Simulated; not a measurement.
Saddle point of CH4BFOS, singlet (CH₄BFOS ([CH3][O][B]([F])[SH]) → CH₂BFO ([F][B]1[CH2][O]1) + H₂S; bonds formed: B1–C4, S2–H5; bonds broken: B1–S2, C4–H5), PBE0-D4/def2-TZVP structure:

| atom | x (Å) | y (Å) | z (Å) |
| --- | --- | --- | --- |
| B1 | -0.1279 | -0.3638 | 0.7017 |
| S2 | 0.7412 | 1.4897 | 1.0790 |
| O3 | -1.2995 | -0.3496 | -0.0166 |
| C4 | -0.1630 | -0.6228 | -0.8776 |
| H5 | 0.9165 | 0.4560 | -0.0408 |
| F6 | 0.2529 | -1.1816 | 1.6916 |
| H7 | -0.1764 | 2.1406 | 0.3453 |
| H8 | -0.0603 | 0.0940 | -1.6917 |
| H9 | -0.0836 | -1.6626 | -1.1910 |

Energies are electronic, without zero-point energy. Barriers and step energies count from the start structure reached by relaxing down the imaginary mode; all methods use the PBE0-D4 structures, on which another method's saddle can fall below an end. Basis: def2-TZVPP, with def2-QZVPP for the basis limit; cores frozen in the correlated methods. B3LYP uses VWN-RPA correlation. Extrapolation: Hartree–Fock as exp(−7.88 √X), correlation as X^−2.97.

| method | barrier (kJ/mol) | step energy (kJ/mol) |
| --- | --- | --- |
| SPW92 | 265.8 | 246.4 |
| PBE-D4 | 279.7 | 225.1 |
| BLYP-D4 | 308.3 | 221.5 |
| r2SCAN-D4 | ? | 236.8 |
| B97M-V | 315.2 | 231.3 |
| PBE0-D4 | 306.2 | 239.2 |
| B3LYP-D4 | 328.4 | 234.1 |
| r2SCAN0-D4 | 319.9 | 245.9 |
| BHLYP-D4 | ? | 250.7 |
| CAM-B3LYP-D4 | 340.3 | 240.8 |
| wB97X-V | 330.9 | 237.4 |
| wB97M-V | 325.7 | 232.9 |
| B2PLYP | 333.1 | 235.3 |
| PBE-QIDH | 324.9 | 246.5 |
| RPA on PBE | 325.8 | 226.2 |
| HF | ? | 256.0 |
| MP2 | 321.2 | 236.4 |
| CCSD | 347.7 | 238.2 |
| CCSD(T) | 331.7 | 235.1 |

(1) Fill in the withheld barriers. (To be estimated.)

The T1 diagnostic stays at or below 0.014.

Results:

(1) Computed: BHLYP-D4 362.1; HF 422.3; r2SCAN-D4 301.8 kJ/mol. Each is the energy of the saddle less that of the start structure, by the same method.

For comparison, the barrier by CCSD(T) at an estimated basis limit (MP2 extrapolated from triple and quadruple zeta, plus CCSD(T) − MP2 in triple zeta) is 332.0 kJ/mol.

Labels in which every atom is bracketed show which atoms are joined, not bond orders.

For scale, one of the runs: CCSD(T)/def2-TZVPP, 222 basis functions (an equivalent command: `dft run in.yaml --threads 4`). Hardware: 4 CPU threads, shared host. Wall time 90 s; peak host memory 3.6 GiB.
